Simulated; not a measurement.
A set of 12 reactions (group exchange), with CCSD(T)/CBS values in kJ/mol:

| reaction | ΔE |
| --- | --- |
| `CO[CH2][SbH2]` + `BB` → `BBCOC` + `[SbH3]` | -27.5 |
| `OP[SiH2][SeH]` + `C1C[SiH2]1` → `[SeH]C1C[SiH2]1` + `OP[SiH3]` | 104.7 |
| `CB(S)CCl` + `CC(C)(F)C=S` → `CB(C=S)CCl` + `CC(C)(F)S` | 106.4 |
| `N[SiH](Br)CO` + `N=CO` → `N[SiH2]CO` + `N=C(O)Br` | 195.6 |
| `CB(C)F` + `[SiH3]Cl` → `CB(C)[SiH2]Cl` + H–F | 164.8 |
| `[OH][SnH]([OH])[OH]` + `FC(F)=C(F)C(F)(F)F` → `[OH][Sn]([OH])([OH])[F]` + `F/C=C(\F)C(F)(F)F` | -146.2 |
| `C[CH2][SbH][SiH3]` + `COC=O` → `[CH3][SbH][SiH3]` + `CCOC=O` | -17.0 |
| `OC(=S)[SeH]` + `N=C[SiH3]` → `N=C([SiH3])[SeH]` + `OC=S` | 7.0 |
| `[AlH2][CH2]CI` + `O[SiH3]` → `O[SiH2][AlH2]` + `CCI` | 0.2 |
| `O=C(O)O[SiH3]` + `C[SiH3]` → `O=C(O)C[SiH3]` + `O[SiH3]` | 13.4 |
| `[CH3][AlH][SiH2]S` + `C[SiH3]` → `C[SiH2][SiH2]S` + `[CH3][AlH2]` | 5.4 |
| `FB(CCl)[SiH2]S` + `CC(O)F` → `OC(F)[SiH2]S` + `CB(F)CCl` | -27.7 |

Isolated molecules relaxed with PBE0-D4/def2-TZVP; ΔE leaves out vibrations. CBS: MP2 limit from def2 TZ/QZ plus the TZ coupled-cluster correction, frozen cores. This one scheme is used for every species. Functionals use def2-TZVPP. B3LYP here is the variant with VWN-RPA as its local correlation; programs differ in this. def2 core potentials past Kr. For Br, I, Sb, Se, Sn outer-core shells are correlated without core-valence functions, which leaves a few kJ/mol of doubt a bond. Scalar relativity is left out up to krypton. Each species was taken in one conformer, which may not be the lowest.

(1) Give the mean, mean absolute and largest difference (level minus CCSD(T)/CBS, kJ/mol) for: PBE-D4, r2SCAN-D4, PBE0-D4, B3LYP-D4, ωB97X-V, B2PLYP, PBE, PBE0, HF/def2-TZVPP, MP2/def2-TZVPP, CCSD(T)/def2-TZVPP, HF/def2-QZVPP, SCS-MP2/def2-QZVPP, HF/CBS(def2). (Best estimate.)

The largest T1 diagnostic in the set is 0.018, for `OC=S` (customary mark 0.02).

CCSD(T)/CBS is a level of theory with its own doubt, and the functionals carry their triple-zeta basis error, so these figures describe this set and don't rank the functionals.

Results:

(1) Computed: 
```json
{"level": "PBE-D4", "mean": "-1.6", "mean absolute": "6.8", "largest": "22.0"}
{"level": "r2SCAN-D4", "mean": "1.3", "mean absolute": "5.7", "largest": "16.8"}
{"level": "PBE0-D4", "mean": "0.6", "mean absolute": "6.0", "largest": "21.9"}
{"level": "B3LYP-D4", "mean": "0.3", "mean absolute": "4.4", "largest": "13.3"}
{"level": "ωB97X-V", "mean": "1.0", "mean absolute": "5.2", "largest": "15.5"}
{"level": "B2PLYP", "mean": "1.3", "mean absolute": "4.6", "largest": "16.5"}
{"level": "PBE", "mean": "-1.0", "mean absolute": "6.7", "largest": "22.0"}
{"level": "PBE0", "mean": "1.1", "mean absolute": "6.6", "largest": "21.8"}
{"level": "HF/def2-TZVPP", "mean": "6.0", "mean absolute": "8.8", "largest": "37.4"}
{"level": "MP2/def2-TZVPP", "mean": "1.5", "mean absolute": "3.5", "largest": "8.7"}
{"level": "CCSD(T)/def2-TZVPP", "mean": "0.4", "mean absolute": "3.4", "largest": "10.5"}
{"level": "HF/def2-QZVPP", "mean": "5.6", "mean absolute": "8.2", "largest": "37.8"}
{"level": "SCS-MP2/def2-QZVPP", "mean": "0.9", "mean absolute": "3.1", "largest": "9.3"}
{"level": "HF/CBS(def2)", "mean": "5.5", "mean absolute": "8.2", "largest": "37.9"}
```

Wall-clock times of runs on species here (2 to 13 atoms): PBE-D4/def2-TZVPP single point (46 runs), 0.2 to 11 s each on 2 to 8 threads, plus one NVIDIA H100 GPU for 2 of the runs; B3LYP-D4/def2-TZVPP single point (46 runs), 0.25 to 16 s each on 2 to 8 threads, plus one NVIDIA H100 GPU for 2 of the runs; wB97X-V/def2-TZVPP single point (46 runs), 0.4 to 21 s each on 2 to 8 threads, plus one NVIDIA H100 GPU for 2 of the runs; MP2/def2-QZVPP single point (39 runs), 3.2 to 60 s each on 2 to 8 threads, plus one NVIDIA H100 GPU for 3 of the runs; CCSD(T)/def2-QZVPP single point (6 runs), 0.75 s to 9.2 min each on 2 threads; CCSD(T)/def2-TZVPP single point (46 runs), 0.25 s to 7.9 min each on 2 to 8 threads, plus one NVIDIA H100 GPU for 3 of the runs. They ran on various AMD EPYC, Arm Neoverse and Intel Xeon processors (where recorded). Some hosts and some GPUs were shared with other jobs. The program was a development build.
